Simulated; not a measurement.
```yaml
crystal:
  periodic: [false, false, false]
  atoms:
    - {symbol: Cd, position_ang: [-2.533239, -0.608974, 0.786821]}
    - {symbol: Cd, position_ang: [0.783373, -2.427101, -1.602733]}
    - {symbol: Cd, position_ang: [0.732245, 0.181316, 0.468771]}
    - {symbol: Cd, position_ang: [4.030011, 1.668124, -0.480299]}
    - {symbol: Cd, position_ang: [2.340953, 2.356434, 2.258530]}
    - {symbol: Cd, position_ang: [-0.682383, -4.604866, -3.032416]}
    - {symbol: S, position_ang: [-0.466210, 2.255306, 1.309797]}
    - {symbol: S, position_ang: [-2.096669, 2.322941, -0.081585]}
    - {symbol: S, position_ang: [-0.671422, -2.039646, 0.776312]}
    - {symbol: S, position_ang: [-3.839522, 1.399992, 0.787257]}
    - {symbol: S, position_ang: [2.402854, -0.503525, -1.190468]}
basis:
  gaussian: {orbitals: def2-TZVP, initial_orbitals: start.molden}
total_charge: -1
magnetization: {spin_polarized: true, initial_magnetization: 1}
hamiltonian: {xc: pbe0, dispersion: d4}
scf: {omitted_lower_state_checks: [starts]}
output: {orbitals: {seedname: orbitals}}
```

The file start.molden holds the orbitals of an earlier run on this structure, at another level or in another basis.

```sh
$ dft run in.yaml --threads 4 --pin off --events-out ev --progress --plain --max-ram 6963MiB
```

**Question.** Does this run fit into the memory that it is given?

**Answer.** No. It has 425 basis functions, and the program plans for 9 GiB where 7 GiB are given.

The PBE0-D4/def2-TZVP single point behind this (11 atoms in its input) lasted 7 s of wall time on 4 threads of Arm Neoverse V1. The host was shared, so the time is rough. The program was a development build.
